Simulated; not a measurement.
The numbers below are computed, except where a source is named.
Cr+, configuration [Ne] 3s2 3p5 3d5 4s1 (not the ground configuration).

Code: a radial shooting solver on a logarithmic mesh with Libxc functionals. Model: scalar-relativistic Kohn-Sham, PBE, spin-polarised, spherical densities, point nucleus; open shells are filled with parallel spins first.

Energy parts (hartree):
part                       energy
total                 -1048.99071
kinetic                1059.67603
electron-nucleus      -2493.33397
Hartree                 433.19689
exchange-correlation    -48.52966

Orbitals (lengths in bohr, moments of r in powers of bohr; r(max) is where P^2 peaks):
orbital,occ.,eigenvalue (hartree),r(max)
1s up,1,-216.6920,0.04160
1s down,1,-216.6761,0.04160
2s up,1,-25.03512,0.2434
2s down,1,-24.95150,0.2432
2p up,3,-21.12714,0.1976
2p down,3,-21.05439,0.1975
3s up,1,-3.26897,0.7744
3s down,1,-3.01515,0.7757
3p up,3,-2.21209,0.7937
3p down,2,-1.96441,0.7962
3d up,5,-0.60077,0.8115
3d down,0,-0.38033,0.8270
4s up,1,-0.45052,2.412
4p up,0,-0.27885,2.934

The highest occupied level is 4s up at -12.259 eV. The density falls to 0.001 e/bohr^3 at r = 3.95 bohr.

Cost: the calculation behind this took 0.12 s of wall time on one thread (processor not recorded).
